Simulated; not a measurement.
All-electron atom: Zr in [Kr] 4d2 5s2.

All-electron calculation, non-relativistic Kohn-Sham, BLYP, spin-polarised, spherical densities, point nucleus; open shells are filled with parallel spins first (spin-orbit coupling, left out, can overturn this in heavy ions); relativity is left out, which matters for an element this heavy. Program: a radial shooting solver on a logarithmic mesh with Libxc functionals.

Energy parts (hartree):
total: -3540.96788
kinetic: 3539.38199
electron-nucleus: -8432.60537
Hartree: 1464.74602
exchange-correlation: -112.49053

Orbitals (lengths in bohr, moments of r in powers of bohr):
orbital	occ.	eigenvalue (hartree)	<1/r>
1s up	1	-640.3183	39.49
1s down	1	-640.3184	39.49
2s up	1	-87.34500	8.862
2s down	1	-87.33927	8.862
2p up	3	-80.05935	8.853
2p down	3	-80.05522	8.853
3s up	1	-14.24901	3.033
3s down	1	-14.24599	3.033
3p up	3	-11.51372	2.936
3p down	3	-11.51026	2.936
3d up	5	-6.52579	2.742
3d down	5	-6.52049	2.742
4s up	1	-1.92267	1.086
4s down	1	-1.88710	1.091
4p up	3	-1.19006	0.9668
4p down	3	-1.15103	0.9711
4d up	2	-0.15364	0.6144
4d down	0	-0.11667	0.5963
5s up	1	-0.15834	0.3408
5s down	1	-0.14201	0.3267

The highest occupied level is 5s down at -3.864 eV. The density falls to 0.001 e/bohr^3 at r = 5.10 bohr.

The calculation behind this took 0.15 s on one thread (processor not recorded).
